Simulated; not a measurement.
Reactions of `N#CN[SiH2]O`.

Gas-phase electronic energies from the program, PBE0-D4/def2-TZVP geometries. CBS: MP2 limit from def2 TZ/QZ plus the TZ coupled-cluster correction, frozen cores. This one scheme is used for every species. DFT in def2-TZVPP. B3LYP here is the variant with VWN-RPA as its local correlation; programs differ in this. Each species was taken in one conformer, which may not be the lowest.

| reaction | CCSD/CBS(def2) (kcal/mol) | B3LYP-D4 (kcal/mol) | r2SCAN-D4 (kcal/mol) | HF/CBS(def2) (kcal/mol) |
| --- | --- | --- | --- | --- |
| `N#CN[SiH2]O` + `OC(O)F` → `O[SiH2]OC(O)F` + `N#CN` | -10.0 | -10.5 | -10.7 | -10.9 |
| `N#CN[SiH2]O` + `C[SiH](N)O` → `C[SiH](O)N[SiH2]O` + `N#CN` | -1.6 | -2.2 | -2.5 | -0.5 |
| `N#CN[SiH2]O` + `N[SiH](O)F` → `O[SiH2]N[SiH](O)F` + `N#CN` | -0.4 | -0.6 | -0.6 | -0.2 |
| `N#CN[SiH2]O` + orthosilicic acid → `O[SiH2]O[Si](O)(O)O` + `N#CN` | -14.8 | -15.3 | -14.9 | -16.2 |

(1) Give the CCSD(T)/CBS values in the same order. (Estimate.)

Largest T1 diagnostic: 0.014, for `N#CN`.

Answers

(1) The calculation gave: -9.9, -1.8, -0.4, -14.6 kcal/mol.

Wall times of runs on species here: PBE0-D4/def2-TZVP vibrational analysis (6 runs), 12 s to 4.1 min each. They ran on 2 to 4 threads of various AMD EPYC and Arm Neoverse processors (where recorded). Some shared hosts; development build.
